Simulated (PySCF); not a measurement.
Compound: C4H11ClSi2.
Cartesian coordinates in Å at the PBE0-D3(BJ)/def2-SVP level; atoms count from 1:
```
atom  x, y, z in Å
C1     2.0614    1.2329   -0.0319
Si2    1.3431   -0.4941    0.1191
C3    -0.0538   -0.6158    1.4104
Si4   -1.2783   -0.6102   -0.0335
C5    -2.0402    1.1094   -0.2602
Cl6   -3.0028    1.5252    1.1955
C7     0.1202   -0.9167   -1.2856
H8     2.6153    1.5089    0.8788
H9     1.2646    1.9780   -0.1822
H10    2.7529    1.2967   -0.8866
H11    2.4440   -1.4947    0.2967
H12   -0.1621    0.1882    2.1533
H13   -0.0433   -1.5803    1.9442
H14   -2.3866   -1.6130    0.0045
H15   -1.2692    1.8846   -0.3827
H16   -2.7093    1.1564   -1.1321
H17    0.1799   -1.9814   -1.5682
H18    0.1495   -0.3170   -2.2075
```

Linear response at wB97X-D/def2-SVPD (PySCF, frozen core in the response, non-relativistic).

Static isotropic polarisability: 110.86 au (16.43 Å³), principal values 98.7, 104.7, 129.1 au.

Q: What is the polarisability at 1064 nm and at the sodium D line?

A: 111.83 au at 1064 nm (+0.9 %), 114.10 au at 589.3 nm (+2.9 %). The rise at 589.3 nm is 3.35 times that at 1064 nm; a pure ω² law gives 3.26. The lowest singlet lies at 187 nm, shorter than both wavelengths.

Q: What is the isotropic C6 coefficient between two such molecules, C6 = (3/π)∫α(iω)² dω?

A: 4714 au (Eh·bohr⁶) by a ten-point quadrature over imaginary frequencies, which is 2820 eV·Å⁶ or 272 J·nm⁶/mol.

Q: Which effective excitation energy ω̄ makes London's formula C6 = (3/4)α²ω̄ exact here?

A: ω̄ = 4·C6/(3α²) = 0.511 Eh = 13.9 eV. A one-pole form α(ω) = α/(1 − ω²/ω̄²) fitted to the 1064 nm value gives 12.5 eV.

Q: What n − 1 at the D line would an ideal gas of it have at 273.15 K and 1 atm (2.6868 × 10¹⁹ cm⁻³), by n − 1 = 2π·N·α′?

A: 28.54 × 10⁻⁴, a formal value whether or not that pressure can be reached.

Q: The lowest 6 singlets have (eV, f): 6.64, 0.024; 6.97, 0.005; 7.14, 0.012; 7.24, 0.003; 7.56, 0.004; 7.61, 0.010. What share of the static polarisability do they carry in the sum over states α = Σ f/ω²?

A: 0.90 au, 0.8 % of α; the largest term, 0.41 au, is that of the state at 6.64 eV. Their oscillator strengths add up to 0.06. Higher states carry the rest.

Q: What molar refraction at the D line follows from R = (4π/3)·N_A·α′, with α′ the polarisability volume?

A: α′ = 16.91 Å³ gives R = 42.65 cm³/mol, for isolated, non-vibrating species.

The run took about 1.8 min of CPU time (one thread, shared machine). This is the whole response run at wB97X-D/def2-SVPD, SCF included.

One conformer stands for the species.

Note: wB97X-D ran without an empirical dispersion term, which enters the total energy and its gradient alone.
